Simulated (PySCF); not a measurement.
Job file and geometry (Å, from GFN2-xTB) of an NMR shielding run on `C=CC[C@@H](C)[Si@@H](F)Br`, C5H10BrFSi, PySCF, GIAO PBE0/pcSseg-1 NMR shielding, non-relativistic, gas phase; density fitting, a coarse starting grid and PySCF grid level 2 are the driver's defaults:

```
$ OMP_NUM_THREADS=1 python probes_run.py task.json out

{"job": {"kind": "nmr", "xc": "PBE0", "basis": "pcSseg-1"}, "charge": 0, "multiplicity": 1}
C      2.257998    -0.108580    -1.382957
C      1.770959    -0.434124    -0.199626
C      0.832801     0.423538     0.587246
C     -0.543162    -0.244383     0.734491
C     -1.488299     0.649079     1.541653
Si    -1.284923    -0.677812    -0.957536
F     -2.808663    -1.141718    -0.732984
Br    -1.427877     1.140997    -2.185447
H      2.019891     0.831346    -1.854067
H      2.923355    -0.758681    -1.924950
H      2.026254    -1.383157     0.256593
H      0.719415     1.392967     0.095460
H      1.248235     0.599864     1.584295
H     -0.403656    -1.180138     1.288402
H     -2.460790     0.175735     1.665232
H     -1.633303     1.608003     1.045242
H     -1.075449     0.841243     2.530889
H     -0.681546    -1.727862    -1.743582
```

Question: What does the program print?

Answer: 
```
coarse grid: 69664 points
cycle   1  E = -3158.9738236765  dE = -4.406e-01  |g| = 9.212e-01  |ddm| = 3.847e+00
cycle   2  E = -3158.9231129812  dE =  5.071e-02  |g| = 9.465e-01  |ddm| = 1.182e+00
cycle   3  E = -3159.0555479382  dE = -1.324e-01  |g| = 2.300e-01  |ddm| = 8.118e-01
cycle   4  E = -3159.0624519328  dE = -6.904e-03  |g| = 5.029e-02  |ddm| = 1.658e-01
cycle   5  E = -3159.0629251520  dE = -4.732e-04  |g| = 1.165e-02  |ddm| = 4.907e-02
cycle   6  E = -3159.0629555432  dE = -3.039e-05  |g| = 3.667e-03  |ddm| = 1.359e-02
cycle   7  E = -3159.0629587011  dE = -3.158e-06  |g| = 1.234e-03  |ddm| = 4.163e-03
final grid: 146368 points
cycle   8  E = -3159.0629198170  dE =  4.689e-07  |g| = 1.936e-03  |ddm| = 3.429e-03
cycle   9  E = -3159.0629179934  dE =  1.824e-06  |g| = 3.287e-03  |ddm| = 4.026e-03
cycle  10  E = -3159.0629207528  dE = -2.759e-06  |g| = 1.784e-04  |ddm| = 2.617e-03
cycle  11  E = -3159.0629207604  dE = -7.576e-09  |g| = 1.911e-05  |ddm| = 1.612e-04
cycle  12  E = -3159.0629207605  dE = -6.185e-11  |g| = 7.547e-06  |ddm| = 1.959e-05
converged SCF energy = -3159.0629207605

GIAO shielding tensors (ppm)
atom      isotropic    diamagn.    paramagn.     s11        s22        s33       span
  0 C       60.947     254.232    -193.285    -50.175     74.446    158.568    208.744
  1 C       41.897     258.568    -216.671    -79.485     47.638    157.539    237.024
  2 C      144.743     249.446    -104.703    128.486    139.593    166.151     37.666
  3 C      159.426     255.408     -95.982    151.570    159.477    167.231     15.661
  4 C      171.678     246.104     -74.426    161.124    165.026    188.884     27.760
  5 Si     321.122     877.057    -555.935    287.043    322.820    353.502     66.459
  6 F      341.189     466.863    -125.674    287.889    329.986    405.691    117.802
  7 Br    2652.838    3126.745    -473.907   2328.565   2761.140   2868.809    540.244
  8 H       26.102      31.917      -5.814     21.647     26.052     30.608      8.962
  9 H       26.353      29.054      -2.701     23.416     25.658     29.985      6.569
 10 H       25.679      32.393      -6.714     22.734     25.756     28.548      5.813
 11 H       29.432      33.936      -4.504     27.167     29.826     31.302      4.135
 12 H       29.394      32.006      -2.612     25.151     27.980     35.052      9.902
 13 H       30.334      33.694      -3.360     26.412     28.636     35.953      9.541
 14 H       30.251      28.938       1.314     25.006     28.334     37.414     12.408
 15 H       30.468      30.366       0.102     25.319     31.135     34.950      9.631
 16 H       30.584      29.602       0.982     25.673     27.970     38.108     12.435
 17 H       25.947      29.313      -3.366     22.376     23.829     31.636      9.260
```

Relativistic effects, spin–orbit coupling among them, are left out; they matter for Br and for the light atoms bonded to it.

Size and cost of the density-fitted run: 217 basis functions, 87 s wall time on 1 thread of an Arm Neoverse N1, shared host; peak memory 1.1 GiB.
